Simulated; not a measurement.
Results of a calculation; reference values are marked as such.
Initial-state core-level shifts of neutral polonium when its valence configuration changes from [Hg] 6p4. Code: a radial shooting solver on a logarithmic mesh with Libxc functionals. Model: Dirac Kohn-Sham, PBE, spin-unpolarised, spherical densities, finite nucleus; open shells are shared between the two j in proportion to 2j + 1; Fermi nuclear charge, rms radius 5.5628 fm. Shifts are changes of the shell-averaged eigenvalues in eV (positive: less bound); the change of the density at the nucleus, which sets a Mossbauer isomer shift, is in e/bohr^3, on a base of 3.216e+06.

valence                          1s       3s       3p       5p  density at nucleus
[Xe] 4f13.5 5d10 6s2 6p4.5  -10.745  -12.795  -12.762   -4.505              +198.0
[Xe] 4f13 5d10 6s2 6p5      -21.681  -25.822  -25.756   -9.038              +400.5
[Xe] 4f13 5d9 6s2 6p6       -28.254  -32.536  -32.468  -14.469              +527.4
[Xe] 4f14 5d9 6s2 6p5        -6.350   -6.485   -6.483   -5.382              +119.4
[Xe] 4f14 5d9.5 6s2 6p4.5    -3.165   -3.231   -3.230   -2.698               +59.1
[Xe] 4f14 5d10 6s1 6p5       -1.723   -1.687   -1.686   -1.648              -364.3

Time and hardware: 7 timed runs behind this needed 0.23 to 0.33 s of wall time each (median 0.29 s), on one thread (processor not recorded).
